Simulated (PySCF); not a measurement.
Geometry (Å), atoms numbered from 1 in this order:
```xyz
15

C     1.967   -0.378   -0.208
C     0.630    0.084    0.348
C    -0.489   -0.958    0.249
C    -1.725   -0.120    0.013
O    -2.869   -0.473    0.060
C    -1.223    1.282   -0.286
O     0.173    1.202   -0.409
H     1.856   -0.662   -1.251
H     2.332   -1.229    0.361
H     2.689    0.430   -0.146
H     0.751    0.394    1.401
H    -0.346   -1.603   -0.622
H    -0.590   -1.587    1.130
H    -1.644    1.685   -1.210
H    -1.516    1.941    0.548
```

Geometry: GFN2-xTB; GIAO shifts from PySCF 2.14, gas phase, non-relativistic, averaged over equivalent atoms.

At PBE0/pcSseg-1 (159 basis functions, 29 s wall time on 1 thread of an Intel Xeon, shared host):
```tsv
atoms	δ (ppm)
C4	221.8
C2	77.8
C6	76.9
C3	48.0
C1	24.1
O5	653.0
O7	60.4
H11	4.32
H14	4.28
H15	4.05
H13	2.30
H12	2.01
H8/H9/H10	1.43
```

Scale: $^{13}$C (186.93 ppm), $^{1}$H (31.72 ppm) against TMS; $^{17}$O (336.08 ppm) vs H2O (reference shieldings calculated alike).

Question: Estimate the result of repeating the calculation with BHandHLYP/pcSseg-1.

Answer: 
```tsv
atoms	δ at BHandHLYP/pcSseg-1	change
C4	223.4	+1.6
C2	75.6	-2.2
C6	74.9	-2.0
C3	46.7	-1.3
C1	24.3	+0.2
O5	657.1	+4.1
O7	51.8	-8.6
H11	4.12	-0.20
H14	4.20	-0.08
H15	3.92	-0.13
H13	2.26	-0.04
H12	1.94	-0.07
H8/H9/H10	1.45	+0.02
```

Shifts are taken against calculated references (same method and geometry level): $^{13}$C (σref 186.58) and $^{1}$H (σref 31.90) against TMS; H2O for $^{17}$O (σref 336.30).

The largest change is at O7 (ether oxygen). Cost: 159 basis functions, 30 s wall time on 1 thread of an Intel Xeon, shared host. The order of the carbon signals is the same at both levels.

Unscaled 17O shifts of doubly bonded oxygen tend to come out too high, by tens of ppm or more. Experimental scales use liquid or dissolved standards, which lie at an offset from isolated H2O (liquid H2O: subtract about 36 ppm).
